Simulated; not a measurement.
Consider the atomization: `C[SiH]([SiH3])C=S` → 2 C• + 8 H• + S• + 2 Si•.

Calculated with an electronic-structure code (gas phase, PBE0-D4/def2-TZVP geometries, no zero-point term in ΔE). CBS: MP2 limit from def2 TZ/QZ plus the TZ coupled-cluster correction, frozen cores. This one scheme is used for every species, atoms too. Open shells (•) are unrestricted, without spin–orbit coupling. Spin–orbit coupling would lower the free atoms: a little for C, S, Si. Each species was taken in one conformer, which may not be the lowest.

```json
{"level": "MP2/def2-QZVPP", "ΔE (kJ/mol)": "4373.8"}
{"level": "HF/CBS(def2)", "ΔE (kJ/mol)": "3269.1"}
```

What does CCSD(T)/CBS give? (Estimate.)

Computed: +4404.4 kJ/mol. The listed levels differ from it by -30.6, -1135.3 kJ/mol.

Largest T1 diagnostic among the species: 0.015.

In def2-TZVPP, CCSD(T) changes the Hartree–Fock value by +1028.6 kJ/mol (the triples alone add +63.4 kJ/mol) and MP2 changes it by +1044.4 kJ/mol; breaking electron pairs costs correlation energy, which Hartree–Fock lacks. The D4 term adds +54.4 kJ/mol with B3LYP and +29.1 kJ/mol with PBE0; it sums over pairs of atoms, weighted by their polarisabilities, and B3LYP, whose exchange is more repulsive, gets the larger term.

B3LYP here is the variant with VWN-RPA as its local correlation; programs differ in this.

For atomizations the MP2-based limit and the directly extrapolated one differ by several kJ/mol either way, and by 10 to 25 for some Ge, Se and Sn compounds, so smaller differences from it don't rank the levels.

Wall-clock times of runs on species here (13 atoms): PBE0-D4/def2-TZVPP single point, 3.9 s; MP2/def2-QZVPP single point, 30 s; PBE0-D4/def2-TZVP relaxation, 46 s; CCSD(T)/def2-TZVPP single point, 3.5 min. They ran on 4 threads of Arm Neoverse V2. The hosts were shared, and the program was a development build.
